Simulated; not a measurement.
Species: Ho V. Configuration: [Kr] 4d10 4f11 5s2 5p4 (not the ground configuration).

Calculated with a radial shooting solver on a logarithmic mesh with Libxc functionals: Dirac Kohn-Sham, LDA (Slater exchange, Perdew-Zunger correlation), spin-unpolarised, spherical densities, finite nucleus; open shells are shared between the two j in proportion to 2j + 1; Fermi nuclear charge, rms radius 5.2022 fm.

Energy parts (hartree):
part                       energy
total                 -12614.5186
kinetic                13873.4253
electron-nucleus      -31062.1754
Hartree                 4836.5115
exchange-correlation    -262.2800

Orbitals (lengths in bohr, moments of r in powers of bohr; r(max) is where P^2 peaks):
| orbital | occ. | eigenvalue (hartree) | <r^4> | r(max) | small-component weight |
|---|---|---|---|---|---|
| 1s1/2 | 2 | -2036.599 | 9.281e-07 | 0.01312 | 6.26e-02 |
| 2s1/2 | 2 | -341.8792 | 0.0001444 | 0.07485 | 1.40e-02 |
| 2p1/2 | 2 | -325.6428 | 0.00008851 | 0.05625 | 1.40e-02 |
| 2p3/2 | 4 | -294.1849 | 0.0001196 | 0.06238 | 1.29e-02 |
| 3s1/2 | 2 | -77.56884 | 0.005518 | 0.2117 | 4.47e-03 |
| 3p1/2 | 2 | -70.43757 | 0.004961 | 0.1990 | 4.42e-03 |
| 3p3/2 | 4 | -63.86851 | 0.006209 | 0.2119 | 4.10e-03 |
| 3d3/2 | 4 | -51.57969 | 0.004391 | 0.1674 | 3.99e-03 |
| 3d5/2 | 6 | -50.14260 | 0.004706 | 0.1709 | 3.90e-03 |
| 4s1/2 | 2 | -16.59099 | 0.1356 | 0.4844 | 1.44e-03 |
| 4p1/2 | 2 | -13.75921 | 0.1527 | 0.4869 | 1.36e-03 |
| 4p3/2 | 4 | -12.28214 | 0.1921 | 0.5145 | 1.24e-03 |
| 4d3/2 | 4 | -7.60774 | 0.2697 | 0.5183 | 1.06e-03 |
| 4d5/2 | 6 | -7.34007 | 0.2906 | 0.5273 | 1.03e-03 |
| 4f5/2 | 4.71429 | -1.74686 | 1.686 | 0.5207 | 6.24e-04 |
| 4f7/2 | 6.28571 | -1.70958 | 1.804 | 0.5262 | 6.10e-04 |
| 5s1/2 | 2 | -3.44273 | 4.444 | 1.127 | 3.08e-04 |
| 5p1/2 | 1.33333 | -2.64437 | 6.832 | 1.220 | 2.52e-04 |
| 5p3/2 | 2.66667 | -2.43450 | 8.647 | 1.297 | 2.25e-04 |

The highest occupied level is 4f7/2 at -46.520 eV. Summed over all electrons, <r^2> = 29.75 bohr^2, which gives a Langevin (diamagnetic) susceptibility term of -23.6 x 10^-6 cm^3/mol. The electron density at the nucleus is 8.021e+05 e/bohr^3.

Cost: the calculation behind this took 0.16 s (wall time) on one thread (processor not recorded).
